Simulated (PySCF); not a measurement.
Harmonic spectrum computed at PBE in the def2-TZVP basis family (core potentials from Rb on, PySCF, no spin–orbit coupling):

| symmetry | ω (cm⁻¹) | IR (km/mol, summed over degenerate members) |
| --- | --- | --- |
| e' | 577 | 318 |
| a2'' | 604 | 144 |
| a1' | 1750 | 0.0 |
| e' | 1755 | 580 |

**Question.** Which molecule gave it? In each, all ligands are bound to the one heavy central atom.
A. CH₃ (doublet)
B. InH₃ (singlet)
C. BH₃ (singlet)
D. CmH₃ (octet)

**Answer.** B. It has D3h symmetry with In–H 1.737 Å (×3).

Cost: 4 timed runs behind this (inputs of 4 atoms) took 5.3 to 26 s of wall time each, on 2 to 4 threads of Arm Neoverse V1 or Intel Xeon Platinum 8488C (Sapphire Rapids), where recorded. Some hosts were shared, so the times are rough.
